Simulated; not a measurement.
Reactions of `C[NH][AlH][F]`.

Calculated with an electronic-structure code (gas phase, PBE0-D4/def2-TZVP geometries, no zero-point term in ΔE). CCSD(T)/CBS adds triple-zeta CCSD(T) − MP2 to the extrapolated MP2 energy (def2 sets, frozen cores). This one scheme is used for every species, atoms too. DFT in def2-TZVPP. Open shells (•) are unrestricted, without spin–orbit coupling. Spin–orbit coupling would lower the free atoms: a little for Al, C, F. Each species was taken in one conformer, which may not be the lowest.

| reaction | ωB97X-V (eV) | r2SCAN-D4 (eV) |
| --- | --- | --- |
| `C[NH][AlH][F]` + `BC=C` → `B[C](=C)[AlH][F]` + CH₃NH₂ | 0.94 | 0.98 |
| `C[NH][AlH][F]` + H₂O → `C[NH][AlH][OH]` + H–F | 0.57 | 0.57 |
| `C[NH][AlH][F]` → Al• + C• + F• + 5 H• + N• | 33.81 | 33.65 |
| `C[NH][AlH][F]` + `[SiH3]S` → `[F][AlH][S][SiH3]` + CH₃NH₂ | -0.26 | -0.28 |
| `C[NH][AlH][F]` → `[F][AlH]`• + `C[NH]`• | 4.53 | 4.26 |
| `C[NH][AlH][F]` → `[F][AlH2]` + `C=N` | 2.33 | 2.39 |
| `C[NH][AlH][F]` + silanol → `C[NH][AlH][O][SiH3]` + H–F | 0.28 | 0.28 |
| `C[NH][AlH][F]` + H₂S → `C[NH][AlH][SH]` + H–F | 0.80 | 0.77 |
| `C[NH][AlH][F]` + NH₃ → `C[NH][AlH][NH2]` + H–F | 1.08 | 1.09 |
| `C[NH][AlH][F]` + PH₃ → `[F][AlH][PH2]` + CH₃NH₂ | 0.50 | 0.48 |

Problem. Give the CCSD(T)/CBS values in the same order. (Estimate.)

Solution. The calculation gave: 0.95, 0.56, 33.82, -0.28, 4.64, 2.28, 0.24, 0.75, 1.05, 0.50 eV.

Largest T1 diagnostic: 0.018, for Al•.

Wall times of runs on species here (2 to 13 atoms): PBE0-D4/def2-TZVPP single point (21 runs), 0.15 to 7.5 s each; PBE0-D4/def2-TZVP vibrational analysis (20 runs), 0.8 s to 5.3 min each. They ran on 2 to 4 threads of various AMD EPYC, Arm Neoverse and Intel Xeon processors (where recorded). Some hosts were shared with other jobs. The program was a development build.
